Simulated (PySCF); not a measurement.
**Finite-field polarisability of Rb⁺ (rubidium, charge +1)**

[Kr], closed-shell 1S. Calculation: PySCF 2.14, in aug-cc-pwCVTZ-X2C with one added diffuse shell each of s, p, d, f type (11s10p8d4f, 109 functions); the spin-free X2C one-electron Hamiltonian (Gaussian nucleus). Frozen: [Ar] 3d10. Energy changes in a uniform field (μhartree):

```json
{"axis": "x", "F (au)": "0.0047", "HF": "-99.904", "MP2": "-102.033", "CCSD": "-102.064", "CCSD(T)": "-102.367"}
{"axis": "x", "F (au)": "0.0094", "HF": "-399.687", "MP2": "-408.208", "CCSD": "-408.333", "CCSD(T)": "-409.547"}
```

**Question.** Derive α along x at CCSD(T) from the two fields.

**Answer.** With ΔE = −αF²/2 − γF⁴/24, α = −(16 ΔE(F) − ΔE(2F))/(6F²) = 9.268 bohr³.

**Question.** And the mean polarisability at each level?

**Answer.** HF 9.045, MP2 9.237, CCSD 9.240, CCSD(T) 9.268 bohr³.

The same two fields give the second hyperpolarisability, to two digits from the fit; its basis error is larger: HF 280, MP2 320, CCSD 320, CCSD(T) 320 au.
